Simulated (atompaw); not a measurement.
# PBE PAW (atompaw) dataset for Sn (Z = 50), scalar-relativistic all-electron reference.

| Item | Value |
| --- | --- |
| Element | tin |
| Generator | atompaw 4.2.0.5 |
| Type | PAW |
| Functional | PBE |
| Relativity | scalar-relativistic |
| Frozen core | [Kr] 4d10 |
| Valence charge | 4 |
| Reference configuration | 5s1 5p3 |
| Partial waves | 5s (bound); 5s channel at 2.4 Ry; 5p (bound); 5p channel at 0.25 Ry |
| Local potential | troulliermartins scheme with l = 2 at -0.5 Ry, radius 1.90 bohr |
| Core correction | smooth core density matched at 1.80 bohr |
| Augmentation charge | gaussian compensation charge, radius 2.70 bohr; PAW radius 2.75 bohr; waves and projectors: bloechl |

(1) Does this generation succeed?

Answers

(1) No. atompaw 4.2.0.5 stopped with "atompaw: terminating projector 1000": the iteration for the Blöchl projector did not settle.

Cost: the atompaw run behind this lasted 2.4 s of wall time on one thread (processor not recorded).
